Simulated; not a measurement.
Reactions of `COC(O)[SeH]`.

Program: an electronic-structure code. Geometries: PBE0-D4/def2-TZVP. ΔE: electronic, gas phase. CCSD(T)/CBS adds triple-zeta CCSD(T) − MP2 to the extrapolated MP2 energy (def2 sets, frozen cores). This one scheme is used for every species. Functionals use def2-TZVPP. Elements past krypton have def2 core potentials. For Se, Sn outer-core shells are correlated without core-valence functions, which leaves a few kJ/mol of doubt a bond. Scalar relativity is left out up to krypton. One conformer a species, not always the lowest.

```json
{"reaction": "`COC(O)[SeH]` + `CO[SiH2]F` → `F[SiH2]OC[SeH]` + `COCO`", "r2SCAN-D4 (kJ/mol)": "-10", "PBE0-D4 (kJ/mol)": "-13", "CCSD(T)/CBS(def2) (kJ/mol)": "-12"}
{"reaction": "`COC(O)[SeH]` + H₂S → `COC(O)S` + H₂Se", "r2SCAN-D4 (kJ/mol)": "-2", "PBE0-D4 (kJ/mol)": "-3", "CCSD(T)/CBS(def2) (kJ/mol)": "0"}
{"reaction": "`COC(O)[SeH]` + `[CH2]1[AlH][S]1` → `[CH3][Al]1[CH2][S]1` + `OC(O)[SeH]`", "r2SCAN-D4 (kJ/mol)": "-96", "PBE0-D4 (kJ/mol)": "-94", "CCSD(T)/CBS(def2) (kJ/mol)": "-90"}
{"reaction": "`COC(O)[SeH]` + `[CH2]1[NH][AlH]1` → `C[N]1[CH2][AlH]1` + `OC(O)[SeH]`", "r2SCAN-D4 (kJ/mol)": "-27", "PBE0-D4 (kJ/mol)": "-28", "CCSD(T)/CBS(def2) (kJ/mol)": "-21"}
{"reaction": "`COC(O)[SeH]` + `C#C` → `C#C[SeH]` + `COCO`", "r2SCAN-D4 (kJ/mol)": "-10", "PBE0-D4 (kJ/mol)": "-14", "CCSD(T)/CBS(def2) (kJ/mol)": "-7"}
{"reaction": "`COC(O)[SeH]` + `[OH][SnH3]` → `[OH][SnH2][SeH]` + `COCO`", "r2SCAN-D4 (kJ/mol)": "-137", "PBE0-D4 (kJ/mol)": "-139", "CCSD(T)/CBS(def2) (kJ/mol)": "-144"}
{"reaction": "`COC(O)[SeH]` + `C[O][SnH]([Cl])[Cl]` → `C[O][Sn]([Cl])([Cl])[SeH]` + `COCO`", "r2SCAN-D4 (kJ/mol)": "-127", "PBE0-D4 (kJ/mol)": "-130", "CCSD(T)/CBS(def2) (kJ/mol)": "-134"}
```

Largest T1 diagnostic: 0.015, for `C[N]1[CH2][AlH]1`.

Wall-clock times of runs on species here (3 to 11 atoms): PBE0-D4/def2-TZVPP single point (18 runs), 0.25 to 4.2 s each on 2 to 4 threads, plus one NVIDIA H100 GPU for one of the runs; PBE0-D4/def2-TZVP vibrational analysis (15 runs), 2.9 s to 3.1 min each on 2 to 4 threads. They ran on various AMD EPYC, Arm Neoverse and Intel Xeon processors (where recorded). Some hosts and some GPUs were shared, so the times are rough. The program was a development build.
